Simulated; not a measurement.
The nuclear charge of the rutherfordium ion Rf2+ is varied continuously with 102 electrons held in [Rn] 5f14 7s2. Calculated with a radial shooting solver on a logarithmic mesh with Libxc functionals: scalar-relativistic Kohn-Sham, r2SCAN, spin-polarised, spherical densities, finite nucleus; meta-GGA in the generalised Kohn-Sham scheme; Fermi nuclear charge, rms radius 5.95 fm (estimated from 0.836 A^(1/3) + 0.57 fm). By the Hellmann-Feynman theorem dE/dZ = E(electron-nucleus)/Z, the electronic potential at the nucleus (averaged over a nucleus of fixed radius). The scalar-relativistic energy here is not variational (the density holds large components alone), so the two differ by a part that grows with Z.

Z       E (hartree)  E(electron-nucleus)/Z (hartree)  HOMO  e(HOMO) (eV)  <r> HOMO (bohr)
103.5   -37978.3983                         -952.426    7s       -15.778            3.009
103.75  -38221.0975                         -956.728    7s       -18.031            2.925
104     -38464.9172                         -961.048    7s       -20.364            2.848
104.25  -38709.8623                         -965.386    7s       -22.774            2.777
104.5   -38955.9376                         -969.742    7s       -25.259            2.712
104.75  -39203.1483                         -974.117    7s       -27.817            2.651
105     -39451.4994                         -978.510    7s       -30.446            2.594

The central difference of E at Z = 104 is -977.530 hartree, to compare with the third column; the second derivative is -18 hartree.

Cost: 7 timed runs behind this took 0.24 to 0.25 s of wall time each (median 0.24 s), on one thread (processor not recorded).
